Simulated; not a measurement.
W+, 73 electrons, occupied as [Xe] 4f14 5d4 6s0.5 6p0.5 (fractional occupations, a model configuration). All-electron calculation, Dirac Kohn-Sham, PBEsol, spin-unpolarised, spherical densities, finite nucleus; open shells fill j = l - 1/2 first; Fermi nuclear charge, rms radius 5.3658 fm. Program: a radial shooting solver on a logarithmic mesh with Libxc functionals.

Radial electron density D(r) = 4 pi r^2 rho(r):

| r (bohr) | D(r) (e/bohr) |
|---|---|
| 0.001491 | 14.30 |
| 0.001735 | 17.82 |
| 0.002036 | 22.31 |
| 0.002371 | 27.43 |
| 0.002782 | 33.79 |
| 0.003265 | 41.18 |
| 0.003801 | 49.13 |
| 0.00446 | 58.35 |
| 0.005192 | 67.65 |
| 0.006093 | 77.59 |
| 0.007094 | 86.60 |
| 0.008324 | 94.88 |
| 0.009691 | 100.8 |
| 0.01137 | 104.4 |
| 0.01335 | 104.8 |
| 0.01554 | 102.5 |
| 0.01823 | 98.26 |
| 0.02123 | 94.39 |
| 0.02491 | 92.88 |
| 0.029 | 95.88 |
| 0.03403 | 104.5 |
| 0.03961 | 116.3 |
| 0.04649 | 128.5 |
| 0.05455 | 135.1 |
| 0.06351 | 132.6 |
| 0.07453 | 122.0 |
| 0.08676 | 110.3 |
| 0.1018 | 104.8 |
| 0.1185 | 109.7 |
| 0.1391 | 120.2 |
| 0.1619 | 123.8 |
| 0.19 | 111.9 |
| 0.223 | 88.32 |
| 0.2596 | 69.06 |
| 0.3047 | 63.85 |
| 0.3547 | 70.45 |
| 0.4162 | 75.86 |
| 0.4845 | 70.11 |
| 0.5686 | 54.32 |
| 0.6619 | 38.18 |
| 0.7768 | 26.25 |
| 0.9116 | 19.79 |
| 1.061 | 16.00 |
| 1.245 | 12.31 |
| 1.45 | 8.776 |
| 1.701 | 5.616 |
| 1.981 | 3.510 |
| 2.324 | 2.149 |
| 2.706 | 1.379 |
| 3.175 | 0.8559 |
| 3.726 | 0.4948 |
| 4.338 | 0.2630 |
| 5.091 | 0.1170 |
| 5.926 | 0.04631 |
| 6.955 | 0.01434 |
| 8.096 | 0.003736 |
| 9.501 | 0.0006744 |

D(r) has 4 maxima, at r = 0.0125, 0.0563, 0.157, 0.416 bohr, and minima at 0.0243, 0.102, 0.295 bohr, inside which lie 2.01, 11.12, 29.88 electrons.

Timing: the run behind this took 0.22 s on one thread (processor not recorded).
